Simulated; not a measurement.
Values are calculated unless marked as measured or tabulated.
Li III, configuration 1s1 (the NIST ground configuration). Code: a radial shooting solver on a logarithmic mesh with Libxc functionals. Model: scalar-relativistic Kohn-Sham, r2SCAN, spin-unpolarised, spherical densities, finite nucleus; meta-GGA in the generalised Kohn-Sham scheme; Fermi nuclear charge, rms radius 2.444 fm; without spin polarisation the odd electron is poorly described.

Normalised radial functions P(r) = r R(r), r in bohr:

```
   r/bohr * 1s (the largest magnitude, 1.25, reaches the edge; | marks zero)
  0.01954 |       *
  0.02275 |        *
  0.02649 |          *
  0.03083 |            *
   0.0359 |             *
  0.04179 |               *
  0.04865 |                  *
  0.05664 |                    *
  0.06593 |                       *
  0.07676 |                          *
  0.08936 |                              *
    0.104 |                                 *
   0.1211 |                                     *
    0.141 |                                        *
   0.1641 |                                            *
   0.1911 |                                               *
   0.2224 |                                                  *
    0.259 |                                                    *
   0.3015 |                                                      *
   0.3509 |                                                      *
   0.4086 |                                                     *
   0.4756 |                                                   *
   0.5537 |                                               *
   0.6446 |                                          *
   0.7504 |                                    *
   0.8736 |                             *
    1.017 |                      *
    1.184 |                *
    1.378 |          *
    1.605 |      *
    1.868 |   *
```

1s: eigenvalue -99.622 eV, 0 radial nodes, <r> = 0.515 bohr, 90 % of the charge inside 0.917 bohr.

The run behind this took 0.03 s of wall time on one thread (processor not recorded).
